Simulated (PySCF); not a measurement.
Task: What does the PBE0-D3(BJ)/def2-SVP structure of `CC#CC1=CC=CC12CC2` look like in three dimensions?

Result: 
```
atom  x, y, z in Å
C1     3.5060   -0.9594   -0.6005
C2     2.2279   -0.2845   -0.4602
C3     1.1676    0.3041   -0.3482
C4    -0.0932    0.9250   -0.1996
C5    -0.4411    2.2325   -0.3959
C6    -1.8553    2.3994   -0.1185
C7    -2.3862    1.2055    0.2484
C8    -1.3186    0.1952    0.2232
C9    -1.5590   -1.2496   -0.1948
C10   -1.2462   -0.9558    1.2180
H11    3.9908   -0.6992   -1.5551
H12    3.3837   -2.0535   -0.5750
H13    4.1976   -0.6814    0.2113
H14    0.2403    3.0226   -0.7113
H15   -2.3947    3.3441   -0.1968
H16   -3.4213    0.9966    0.5204
H17   -0.7782   -1.6942   -0.8173
H18   -2.5831   -1.5114   -0.4705
H19   -2.0446   -1.0060    1.9618
H20   -0.2457   -1.1942    1.5881
```

Orientation and origin are arbitrary. Atoms count from 1 in this order. Of the pairs four or more bonds apart, C3···H20 is among the closest relative to their van der Waals radii: 2.83 Å, 97 % of the sum of Bondi's values. The C–C distances run from 1.218 Å (C2≡C3, drawn triple) to 1.523 Å (C8–C9, drawn single), a spread of 0.305 Å. The 5-membered ring C4–C5–C6–C7–C8 has internal angles of 105.4° to 109.4°; it is planar, 0.00 Å rms from its mean plane, widest ring torsion 0°. The 3-membered ring C8–C9–C10 has internal angles of 58.0° to 61.0°.

Bonds between heavy atoms (Å): C1–C2 1.452, C2≡C3 1.218, C3–C4 1.413, C4=C5 1.367, C5–C6 1.451, C6=C7 1.357, C7–C8 1.470, C8–C9 1.523, C9–C10 1.477, C4–C8 1.488, C8–C10 1.523.

Computed, not measured: PBE0-D3(BJ)/def2-SVP geometry optimisation, gas phase in PySCF 2.14.0.

Stationary, but not proved a minimum.

The PBE0-D3(BJ)/def2-SVP geometry optimisation behind this (20 atoms in its input) needed 1.7 min (wall time) on one thread (processor not recorded).
